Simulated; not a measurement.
Input:

Input:
```yaml
crystal:
  periodic: [false, false, false]
  atoms:
    - {symbol: Hg, position_ang: [0.00000000, 0.00000000, 0.00000000]}
    - {symbol: I, position_ang: [0.00000000, 0.00000000, 3.03933217]}
    - {symbol: I, position_ang: [-0.00000000, -0.00000000, -3.03933217]}
basis:
  gaussian:
    orbitals: def2-TZVPD
hamiltonian:
  xc: {name: BLYP}
total_charge: -1
magnetization: {spin_polarized: true, initial_magnetization: 1}
output: {forces: true}
```

Question: Which total energy does the run end on?

Answer: -748.94784 Eh (BLYP/def2-TZVPD). The basis has 164 functions.

The spin state was set by rule; other spins were not relaxed.
